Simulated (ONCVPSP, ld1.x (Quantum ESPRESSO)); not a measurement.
Hardness and transferability of assorted potentials

Generated with ld1.x 7.5 (TM, RRKJ, ultrasoft, PAW), atompaw 4.2 or ONCVPSP 4.0.1. The cutoff is in Ry: for ld1.x and atompaw files where the sum of valence levels is converged to 10 mRy in a Bessel basis, for ONCV files where the hardest occupied wave has 1 mHa per electron of residual kinetic energy. The error is the largest all-electron minus pseudo excitation energy over each file’s own four to seven test configurations (ionisations up to +4, promotions, holes and added fractions of an electron), all of which were solved. The labels leave out finer settings (local radius, basis sizes, second energies), which also bear on the numbers. Spin-polarised tests are not counted. The rows are a selection from randomly drawn settings: files with unsolved tests, undetermined cutoffs or missed reference levels are left out.

A true bound ghost makes a file unfit for plane-wave use even where its test errors are small: the radial tests pick states by their node count and pass the ghost by.

```csv
element,potential,cutoff (Ry),largest error (meV),bound ghosts
B,"ONCV, PBE, scalar-relativistic, rc 1.25/2.65 (sp), local smoothed, core correction no, reference 2s2 2p1, qcut 5.5/6.1, projectors 2/3",24,+161,none
Ba,"ONCV, BLYP, scalar-relativistic, rc 3.00/1.95/2.75/2.60 (spdf), local smoothed, core correction yes, reference 5s2 5p6 6s2, qcut 5.1/3.4/3.1/4.6, projectors 2/2/2/1",46,-3.5,none
Au,"ultrasoft, BP86, fully relativistic, rc 2.35/2.70/1.45 (spd), local smoothed, core correction no, reference 5d9 6s2 6p0",50,-160,"s, p3/2"
At,"ONCV, LDA (Perdew-Wang 92), scalar-relativistic, rc 1.50/1.60/1.05 (spd), local smoothed, core correction yes, reference 5s2 5p6 5d10 6s2 6p5, qcut 10.4/10/8.6, projectors 2/2/2",67,-316,"s, p"
```

Task: Fill in the row for Ge: ONCV, PBE, scalar-relativistic, rc 0.85/1.05/1.20 (spd), local smoothed, core correction yes, reference 3s2 3p6 3d10 4s2 4p2, qcut 15.6/12/13.8, projectors 2/2/2.

Result: cutoff 173 Ry, largest error +155 meV, bound ghosts: none.

Task: Fill in the row for Se: TM, PBEsol, scalar-relativistic, rc 1.55/1.65 (sp), local smoothed, core correction yes, reference 4s2 4p2.5.

Result: cutoff 40 Ry, largest error -78 meV, bound ghosts: none.

Task: Fill in the row for In: TM, PBE, scalar-relativistic, rc 2.25/3.00/1.05 (spd), local smoothed, core correction yes, reference 4d10 5s2 5p1.

Result: cutoff 100 Ry, largest error -73 meV, bound ghosts: none.

Timing: 7 timed runs behind this needed 2 to 5.2 s of wall time each (median 2.8 s), on one thread (processor not recorded).
